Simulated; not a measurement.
**Ligand exchange: C3H7I + HI → C3H6I2 + H2**

Species: C3H7I (1-iodopropane) `CCCI`, singlet; HI (hydrogen iodide), singlet; C3H6I2 (1,2-diiodopropane) `CC(I)CI`, singlet; H2 (hydrogen), singlet. The partners trade H for I: C–H and H–I bonds give way to C–I and H–H.

Shapes, held fixed at every level: PBE0-D4/def2-TZVP. Flexible molecules stand in one conformer, not always the lowest. Programs: an electronic-structure code. Electronic energies: no zero-point or thermal term.

```tsv
level	kind	ΔE (kJ/mol)	less CCSD(T)/def2-TZVPP
HF/def2-TZVPP	Hartree–Fock	+88.0	+35.5
PBE-D4/def2-TZVPP	GGA	+46.4	-6.1
r2SCAN-D4/def2-TZVPP	meta-GGA	+50.9	-1.6
wB97X-V/def2-TZVPP	range-separated hybrid	+60.3	+7.8
B2PLYP/def2-TZVPP	double hybrid	+57.5	+5.0
CCSD/def2-TZVPP	coupled cluster or CI	+61.8	+9.3
CCSD(T)/def2-TZVPP	coupled cluster or CI	+52.5	0.0
```

The highest level, CCSD(T)/def2-TZVPP, gives ΔE = +52.5 kJ/mol; the levels span +46.4 to +88.0. The column of differences is taken from that level and isn't an error. No measured value is set beside it here. For atoms past krypton def2 sets carry core potentials with scalar relativity. Outer-core shells of I are correlated, in sets that cover them unevenly.

Run times: 24 timed runs behind this (inputs of 2 to 11 atoms) took 0.1 s to 3 min of wall time each (median 2.9 s), on 1 to 4 threads of various AMD EPYC and Arm Neoverse processors (where recorded), plus one NVIDIA H100 GPU for 6 of the runs. Some hosts and some GPUs were shared with other jobs. The program was a development build.
